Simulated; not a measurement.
Relaxed structures of CHBSSe, singlet (PBE0-D4/def2-TZVP; forces vanish, vibrations not checked; lower isomers may exist, and structures with a doubtful reference or unclear bonds are left out; Å). Program: an electronic-structure code. Basis: def2-TZVPP. Cores are frozen in the correlated methods. Filled d shells of the heavier atoms are correlated. The def2 sets are not built for correlating such inner shells, so the correlated values are less sure here.

Problem. Rank them by CCSD(T) energy, lowest first, and give each one's height above the lowest. Links in brackets join atoms within 1.22 times the sum of their covalent radii (1.1 for two metals). (An estimate is asked for; the value comes from the calculation.)
A.
CHBSSe ([Se][C]1[BH][S]1)
```
5
angstrom
Se -1.8364 -1.0259 1.0846
C -0.5570 -0.2508 0.1929
B 0.8033 0.2757 -0.0847
S -0.3358 0.5274 -1.4122
H 1.9259 0.4735 0.2194
```
B.
CHBSSe ([SeH][C]1[B][S]1)
```
5
angstrom
Se -2.3170 -1.0682 0.7062
C -0.7994 -0.2600 0.1241
B 0.6398 0.2941 0.4367
S -0.3200 0.3086 -1.3350
H -1.8320 -1.1969 2.0953
```
C.
CHBSSe ([BH][C][S][Se])
```
5
angstrom
Se -1.7256 0.9339 -3.0120
C 0.4132 0.7264 -0.7534
B 1.0267 0.0549 0.2479
S -0.1538 1.6885 -1.8755
H 1.5526 -0.5333 1.1137
```
D.
CHBSSe ([S][C]1[BH][Se]1)
```
5
angstrom
Se -0.3571 0.5869 -1.5605
C -0.5589 -0.2941 0.2892
B 0.7667 0.2608 -0.0755
S -1.7330 -0.9909 1.0750
H 1.8823 0.4373 0.2718
```

Solution. By the calculation: D (0.00 kcal/mol), A (3.14 kcal/mol), C (44.48 kcal/mol), B (62.82 kcal/mol). Heights count from the lowest.

T1 diagnostic: at most 0.028. The T1 diagnostic is large here, which may signal multireference character or strong orbital relaxation, so CCSD(T) is less sure. The restricted Hartree–Fock reference is unstable towards an unrestricted one at one or more of these structures.

For scale, one of the runs: CCSD(T)/def2-TZVPP, 166 basis functions, launched by `dft run in.yaml --threads 2 --pin off --events-out ev --progress --plain --max-ram 4352MiB`. Hardware: 2 CPU threads of an Arm Neoverse V1, shared host. Wall time 68 s; peak host memory 1.3 GiB.
